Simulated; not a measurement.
The mendelevium ion Md+, 100 electrons, occupied as [Rn] 5f13 7s1 (the NIST ground configuration).

Calculated with a radial shooting solver on a logarithmic mesh with Libxc functionals: Dirac Kohn-Sham, PBE, spin-unpolarised, spherical densities, point nucleus; open shells fill j = l - 1/2 first.

Energy parts (Ry):
| part | energy |
|---|---|
| total | -71715.6382 |
| kinetic | 93772.1542 |
| electron-nucleus | -190670.3878 |
| Hartree | 26327.9380 |
| exchange-correlation | -1145.3426 |

Orbitals (lengths in bohr, moments of r in powers of bohr):
orbital,occ.,eigenvalue (Ry),<r^4>,small-component weight
1s1/2,2,-10749.09,1.161e-07,1.60e-01
2s1/2,2,-2082.663,0.00001496,3.84e-02
2p1/2,2,-2012.570,8.313e-06,3.86e-02
2p3/2,4,-1559.069,0.00001881,3.11e-02
3s1/2,2,-540.9279,0.0005327,1.34e-02
3p1/2,2,-509.3682,0.0004446,1.33e-02
3p3/2,4,-402.3162,0.0008033,1.11e-02
3d3/2,4,-354.8600,0.0004958,1.10e-02
3d5/2,6,-334.5051,0.0005825,1.05e-02
4s1/2,2,-145.1849,0.01034,5.02e-03
4p1/2,2,-130.6434,0.01030,4.91e-03
4p3/2,4,-101.4515,0.01736,4.07e-03
4d3/2,4,-79.13818,0.01726,3.85e-03
4d5/2,6,-73.99922,0.01977,3.66e-03
4f5/2,6,-44.59497,0.01816,3.31e-03
4f7/2,8,-43.15899,0.01936,3.23e-03
5s1/2,2,-33.76835,0.1670,1.76e-03
5p1/2,2,-27.76199,0.1927,1.65e-03
5p3/2,4,-20.14266,0.3300,1.32e-03
5d3/2,4,-11.51734,0.5049,1.10e-03
5d5/2,6,-10.39821,0.5912,1.03e-03
6s1/2,2,-5.03674,4.169,4.21e-04
6p1/2,2,-3.26079,6.884,3.33e-04
6p3/2,4,-2.11677,15.44,2.22e-04
5f5/2,6,-0.97584,4.704,5.51e-04
5f7/2,7,-0.81860,6.044,5.18e-04
7s1/2,1,-0.71259,273.7,4.80e-05

The highest occupied level is 7s1/2 at -9.695 eV. The density falls to 0.001 e/bohr^3 at r = 4.33 bohr.

Cost: the calculation behind this took 0.31 s (wall time) on one thread (processor not recorded).
